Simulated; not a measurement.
Reactions of CH₃F₃Si (`FC[SiH](F)F`).

Calculated with an electronic-structure code (gas phase, PBE0-D4/def2-TZVP geometries, no zero-point term in ΔE). CCSD(T)/CBS is the MP2 limit (def2-TZVPP, def2-QZVPP) plus CCSD(T) − MP2 in def2-TZVPP, frozen cores. This one scheme is used for every species. DFT in def2-TZVPP. One conformer a species, not always the lowest.

```tsv
reaction	CCSD(T)/CBS(def2) (kcal/mol)
`FC[SiH](F)F` + `[CH3][AlH][SH]` → `[CH3][AlH][S]CF` + `F[SiH2]F`	?
`FC[SiH](F)F` + `O[SiH](O)O` → `O[SiH](O)O[SiH](F)F` + `CF`	-38.5
`FC[SiH](F)F` + `N[SiH3]` → `FCN[SiH3]` + `F[SiH2]F`	3.5
`FC[SiH](F)F` + `N[SiH2]F` → `F[SiH2]N[SiH](F)F` + `CF`	-24.0
`FC[SiH](F)F` + H₂S → `F[SiH](F)S` + `CF`	?
`FC[SiH](F)F` + `N[SiH](Cl)Cl` → `F[SiH](F)N[SiH](Cl)Cl` + `CF`	-24.0
```

Task: Fill in the missing values. (Best estimate.)

Result: Computed: `FC[SiH](F)F` + `[CH3][AlH][SH]` → `[CH3][AlH][S]CF` + `F[SiH2]F`: +7.7 kcal/mol; `FC[SiH](F)F` + H₂S → `F[SiH](F)S` + `CF`: -19.2 kcal/mol.

Largest T1 diagnostic: 0.012, for `O[SiH](O)O[SiH](F)F`.

Wall-clock times of runs on species here: PBE0-D4/def2-TZVP vibrational analysis (13 runs), 2.9 s to 2.6 min each. They ran on 2 to 4 threads of various AMD EPYC and Arm Neoverse processors (where recorded), plus one NVIDIA H100 GPU for one of the runs. Some shared hosts and GPUs; development build.
